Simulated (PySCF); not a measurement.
In2(mu-Cl)2(Cl)4 (Cl6In2), SMILES [Cl][In]([Cl])[Cl].[Cl][In]([Cl])[Cl] (of the two monomers; the molecule is their bridged dimer), neutral, multiplicity 1.

The structure is a stationary point at B3LYP-D3(BJ)/def2-SVP. The isomer is the one that the SMILES or the coordinates give; other isomers of the formula were not compared. The def2 effective core potentials stand for the cores of In; spin–orbit coupling is left out.

All values below come from IEF-PCM-ωB97X/def2-SVP run with PySCF.

The values are the electrostatic part of the solvation free energy, E(continuum) − E(gas) at the gas-phase geometry, in a cavity of scaled van der Waals radii (PySCF's table); cavitation and dispersion terms are not included. A continuum can't describe solvent molecules that bind to the metal. In vacuum the orbital gap is 10.46 eV. The dipole moment in vacuum is 0.01 D.

| solvent | ε | ΔG(elec) (kcal/mol) | dipole (D) | gap (eV) |
|---|---|---|---|---|
| water | 78.36 | -10.5 | 0.01 | 10.69 |
| diethylether | 4.24 | -6.9 | 0.01 | 10.62 |
| ethylethanoate | 5.99 | -7.9 | 0.01 | 10.64 |
